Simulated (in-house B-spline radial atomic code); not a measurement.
Whole-atom quantities along the 15-electron series, configuration 1s2 2s2 2p6 3s2 3p1/2(2) 3p3/2(1). Breit and QED terms are first order and not part of the total energy; the density at the nucleus is averaged over the nuclear charge. Computed with a radial B-spline atomic code at the basis-set limit: Dirac-Hartree-Fock, jj configuration that fills j = l - 1/2 first, finite nuclei.

For ions that NIST doesn't list, the configuration is carried over from the isoelectronic series.

```tsv
ion	Z	E/Z² (Eh)	Σ<r²> (bohr²)	n(0)/Z³ (bohr⁻³)	Lamb diamagnetic shielding (ppm)	repulsion over attraction	Breit energy (eV)	vacuum polarisation (eV)
No87+	102	-2.5	0.10021	11.586	11192.7	0.025592	1164.43	-407.59
Lr88+	103	-2.5116	0.097385	12.181	11417.3	0.025236	1207.16	-434.28
Rf89+	104	-2.5235	0.094642	12.878	11649.4	0.024882	1251.39	-463.1
Db90+	105	-2.5358	0.091981	13.625	11888.7	0.024532	1297.12	-493.97
Sg91+	106	-2.5483	0.089397	14.425	12135.5	0.024184	1344.42	-527.05
Bh92+	107	-2.5612	0.086889	15.282	12390.3	0.023839	1393.35	-562.5
Hs93+	108	-2.5744	0.084452	16.232	12654.1	0.023497	1444.04	-600.7
Mt94+	109	-2.5879	0.082087	17.107	12924.8	0.02316	1496.34	-640.89
Ds95+	110	-2.6018	0.079787	18.091	13205.5	0.022824	1550.56	-684.27
Rg96+	111	-2.6161	0.077549	19.235	13497.6	0.022489	1606.85	-731.39
Cn97+	112	-2.6308	0.075374	20.407	13799.6	0.022158	1665.13	-781.69
Fl99+	114	-2.6614	0.071197	23.036	14438.6	0.0215	1788.33	-894.11
Mc100+	115	-2.6775	0.06919	24.564	14778	0.021172	1853.56	-957.3
Lv101+	116	-2.694	0.067238	26.129	15130	0.020848	1921.22	-1024.85
Ts102+	117	-2.711	0.065335	27.873	15497.6	0.020524	1991.64	-1098.12
Og103+	118	-2.7286	0.06348	29.756	15881	0.020202	2064.91	-1177.22
```

Question: With what power of Z does the column «Breit energy (eV)» change over this range?

Answer: A fit of the logarithm of its size against log Z from Z = 102 to 118 has slope 3.93.

Time and hardware: 16 timed runs behind this took 0.14 to 0.23 s of wall time each (median 0.21 s), on one thread (processor not recorded).
